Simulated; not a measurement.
Ionisation ladder of plutonium, from Pu XXV to Pu XLVI. Each ion is in the ground configuration listed by NIST, and IE = E(next ion) - E(this ion). All-electron calculation, scalar-relativistic Kohn-Sham, SCAN, spin-polarised, spherical densities, finite nucleus; open shells are filled with parallel spins first (spin-orbit coupling, left out, can overturn this in heavy ions); meta-GGA in the generalised Kohn-Sham scheme; Fermi nuclear charge, rms radius 5.8948 fm. Program: a radial shooting solver on a logarithmic mesh with Libxc functionals.

| species | configuration | E (hartree) | IE, Delta-SCF (eV) | -e(HOMO) (eV) | HOMO | IE, NIST (eV) | kind | error (eV) |
|---|---|---|---|---|---|---|---|---|
| Pu XXV | [Xe] 4f14 5d2 | -29336.8321 | 632.32 | 617.85 | 5d up | 637 | theory | -4.7 |
| Pu XXVI | [Xe] 4f14 5d1 | -29313.5947 | 662.15 | 647.67 | 5d up | 668 | theory | -5.9 |
| Pu XXVII | [Xe] 4f14 | -29289.2611 | 831.09 | 815.73 | 5p | 820 | theory | +11.1 |
| Pu XXVIII | [Kr] 4d10 4f14 5s2 5p5 | -29258.7190 | 863.64 | 847.76 | 5p down | 850 | theory | +13.6 |
| Pu XXIX | [Kr] 4d10 4f14 5s2 5p4 | -29226.9809 | 896.12 | 881.32 | 5p down | 890 | theory | +6.1 |
| Pu XXX | [Kr] 4d10 4f14 5s2 5p3 | -29194.0492 | 939.13 | 923.35 | 5p up | 930 | theory | +9.1 |
| Pu XXXI | [Kr] 4d10 4f14 5s2 5p2 | -29159.5370 | 972.52 | 956.26 | 5p up | 1030 | theory | -57.5 |
| Pu XXXII | [Kr] 4d10 4f14 5s2 5p1 | -29123.7976 | 1005.9 | 990.72 | 5p up | 1070 | theory | -64.1 |
| Pu XXXIII | [Kr] 4d10 4f14 5s2 | -29086.8300 | 1175.4 | 1159.4 | 5s | 1180 | theory | -4.6 |
| Pu XXXIV | [Kr] 4d10 4f14 5s1 | -29043.6347 | 1215.9 | 1199.8 | 5s up | 1220 | theory | -4.1 |
| Pu XXXV | [Kr] 4d10 4f14 | -28998.9524 | 1442.4 | 1410.5 | 4f | 1340 | theory | +102.4 |
| Pu XXXVI | [Kr] 4d10 4f13 | -28945.9470 | 1507.6 | 1475.3 | 4f down | 1420 | theory | +87.6 |
| Pu XXXVII | [Kr] 4d10 4f12 | -28890.5435 | 1573.8 | 1541.1 | 4f down | 1500 | theory | +73.8 |
| Pu XXXVIII | [Kr] 4d10 4f11 | -28832.7083 | 1640.8 | 1607.7 | 4f down | 1580 | theory | +60.8 |
| Pu XXXIX | [Kr] 4d10 4f10 | -28772.4088 | 1708.7 | 1675.3 | 4f down | 1660 | theory | +48.7 |
| Pu XL | [Kr] 4d10 4f9 | -28709.6141 | 1777.4 | 1743.6 | 4f down | 1740 | theory | +37.4 |
| Pu XLI | [Kr] 4d10 4f8 | -28644.2943 | 1846.9 | 1812.7 | 4f down | 1820 | theory | +26.9 |
| Pu XLII | [Kr] 4d10 4f7 | -28576.4209 | 1941.0 | 1905.5 | 4f up | 1890 | theory | +51.0 |
| Pu XLIII | [Kr] 4d10 4f6 | -28505.0913 | 2013.9 | 1978.0 | 4f up | 1990 | theory | +23.9 |
| Pu XLIV | [Kr] 4d10 4f5 | -28431.0821 | 2087.7 | 2051.4 | 4f up | 2070 | theory | +17.7 |
| Pu XLV | [Kr] 4d10 4f4 | -28354.3620 | 2162.2 | 2125.6 | 4f up | 2150 | theory | +12.2 |
| Pu XLVI | [Kr] 4d10 4f3 | -28274.9010 | 2237.6 | 2200.6 | 4f up | 2230 | theory | +7.6 |

Reference values: NIST Atomic Spectra Database (exp. = measured, semi-emp. = semi-empirical, theory = theoretical value adopted there). The ionisation energy per charge of the ion left behind rises most, in proportion, at Pu XXVII ([Xe] 4f14), from 25.467 to 30.781 eV. Open shells are spherical and high-spin; term and fine-structure splittings are not resolved. Spin-orbit splitting is averaged out at the scalar-relativistic level.

Cost: 23 timed runs behind this took 0.19 to 0.27 s of wall time each (median 0.21 s), on one thread (processor not recorded).
